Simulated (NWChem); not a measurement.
```tsv
	SMILES	formula	geometry optimised at
A	O([Si]Cl)C	CH3ClOSi, singlet	PBE0/def2-SVP
B	FC(F)[SiH3]	CH4F2Si	PBE0/def2-SVP
C	[F][Ge]([F])([GeH3])[F]	Ge2H3F3	PBE0/def2-SVP
D	C[NH][Al]([F])[F]	CH4AlF2N	PBE-D3(BJ)/def2-SVP
```

Q: Rank by dipole moment, lowest first, as NWChem gives it at PBE/def2-SVP. Flexible species stand in one conformer each, which need not be the lowest.

A: B (1.47 D), A (1.73 D), D (2.55 D), C (3.72 D)
